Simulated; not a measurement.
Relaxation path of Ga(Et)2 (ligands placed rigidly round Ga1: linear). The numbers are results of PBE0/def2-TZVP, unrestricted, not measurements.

SMILES: C[CH2][Ga][CH2]C
```xyz
15

Ga     0.0640    -0.0204     0.0106
C      0.0640    -0.0204     2.2185
C     -0.5566    -1.3257     2.7018
H     -0.5078     0.8358     2.5922
H      1.0896     0.0772     2.5920
H      0.0269    -2.1809     2.3584
H     -1.5727    -1.4357     2.3163
H     -0.6028    -1.3656     3.7927
C      0.0640    -0.0204    -2.2052
C      0.4467     1.3646    -2.7151
H     -0.9291    -0.3015    -2.5734
H      0.7772    -0.7718    -2.5622
H      1.4519     1.6323    -2.3806
H     -0.2470     2.1208    -2.3387
H      0.4318     1.4117    -3.8075
```
Charge 0, spin multiplicity 2.

Energy above the end point at the optimiser's evaluations (trial steps that it rejected included):

```
evaluation | kcal/mol
        1 | ############################## 35.89
        3 | ############### 18.48
        5 | ####### 8.75
        6 | #### 5.10
        8 | # 1.61
       10 | # 0.94
       12 | # 0.60
       14 |  0.33
       15 |  0.24
       17 |  0.10
       19 |  0.03
       21 |  0.02
       22 |  0.01
       24 |  0.01
       26 |  0.00
       28 |  0.00
       30 |  0.00
       31 |  0.00
       33 |  0.00
       35 |  0.00
```

Distances along the way (Å):

```tsv
evaluation	Ga1–C9	Ga1–C2	C2–C3
1	2.22	2.21	1.52
7	2.05	2.04	1.53
14	2.02	2.02	1.53
21	2.02	2.01	1.52
28	2.01	2.01	1.52
35	2.01	2.01	1.52
```

Outcome: the intended bonds are there, in a shape that is bent, 119°; very flat minimum (lowest mode 14 cm⁻¹; its symmetry is not resolved) (C1). Another start of this set ends 0.28 kcal/mol lower at this level (bent, 118°; that end against this one: another conformation, C–C–Ga–C torsions 179/180° against 10/180°; C2v). <S²> = 0.75.
